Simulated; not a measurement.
The numbers below are computed, except where a source is named.
Valence configurations of Pu (all share [Rn]). Code: a radial shooting solver on a logarithmic mesh with Libxc functionals. Model: scalar-relativistic Kohn-Sham, BLYP, spin-polarised, spherical densities, finite nucleus; open shells are filled with parallel spins first (spin-orbit coupling, left out, can overturn this in heavy ions); Fermi nuclear charge, rms radius 5.8948 fm. Energies are relative to 5f6 7s2; eigenvalues in eV for spin up.

\begin{tabular}{lrrrrrr}
valence & E (eV) & moment (Bohr magnetons) & e(5f) & e(6d) & e(7p) & e(7s) \\ \hline
5f6 7s2 & 0.000 & 6 & -2.645 & - & - & -3.855 \\
5f6 6d0.5 7s1.5 & 0.988 & 7 & -2.312 & -1.325 & - & -3.845 \\
5f5 6d1 7s2 & 2.389 & 6 & -5.856 & -2.368 & - & -4.428 \\
5f6 7s1 7p1 & 2.466 & 8 & -4.065 & - & -1.688 & -4.989 \\
5f5 6d2 7s1 & 3.705 & 8 & -4.874 & -1.977 & - & -4.274 \\
5f6 6d2 & 4.460 & 8 & -1.677 & -1.116 & - & - \\
5f4 6d2 7s2 & 7.137 & 6 & -9.201 & -3.280 & - & -4.872 \\
5f3 6d2 7s2 7p1 & 17.857 & 6 & -15.523 & -6.151 & -2.143 & -6.649 \\
5f3 6d2 7s1 7p2 & 21.193 & 8 & -16.708 & -7.215 & -2.782 & -7.584 \\
\end{tabular}

NIST lists [Rn] 5f6 7s2 as the ground configuration; this level of theory agrees among the configurations tried. The energies are those of spherical high-spin densities, not of single terms. No valid solution was reached for [Rn] 5f8.

Timing: 10 timed runs behind this (1 unconverged or failed) lasted 0.25 to 2.6 s of wall time each (median 0.27 s), on one thread (processor not recorded).
